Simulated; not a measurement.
An input meant for Ge(CF3)2Cl2 (GeC2Cl2F6) (charge 0, singlet; scaled by 1.25).

```yaml
crystal:
  periodic: [true, true, true]
  atoms:
    - {symbol: Ge, position_ang: [-0.760197, 0.029100, -0.540325]}
    - {symbol: C, position_ang: [-0.809536, 0.057065, 1.957426]}
    - {symbol: F, position_ang: [-2.370748, 0.189873, 2.536697]}
    - {symbol: F, position_ang: [0.082242, 1.354238, 2.535538]}
    - {symbol: F, position_ang: [-0.137172, -1.352552, 2.566062]}
    - {symbol: C, position_ang: [1.578538, -0.085759, -1.410985]}
    - {symbol: F, position_ang: [2.357784, -1.433432, -0.787368]}
    - {symbol: F, position_ang: [2.438001, 1.276150, -0.947112]}
    - {symbol: F, position_ang: [1.606667, -0.184566, -3.078098]}
    - {symbol: Cl, position_ang: [-1.894392, 2.271600, -1.439482]}
    - {symbol: Cl, position_ang: [-2.091188, -2.121717, -1.392342]}
basis:
  gaussian: {orbitals: def2-mTZVP}
hamiltonian: {xc: {name: PBEsol}}
scf: {omitted_lower_state_checks: [starts]}
output: {forces: true}
```

```sh
$ dft run in.yaml --threads 4 --pin off --events-out ev --progress --plain --max-ram 6963MiB
```

It prints (some lines left out):

```
Error: YAML parse error: error: line 2 column 3: crystal: missing field `lattice` (a structure is typed as `lattice` and `atoms`, a molecule's as `atoms` in Å alone, or read from a run's directory, `checkpoint`)
 --> <input>:2:3
1 | crystal:
2 |   periodic: [true, true, true]
3 |   atoms:
4 |     - {symbol: Ge, position_ang: [-0.760197, 0.029100, -0.540325]}
```

Question: What is wrong with this run?

Answer: The species is marked periodic without a cell. The program refused the input.

The calculation behind this (11 atoms in its input) lasted 0.05 s of wall time on 4 threads of Arm Neoverse V2. The host was shared, so the time is rough. The program was a development build.
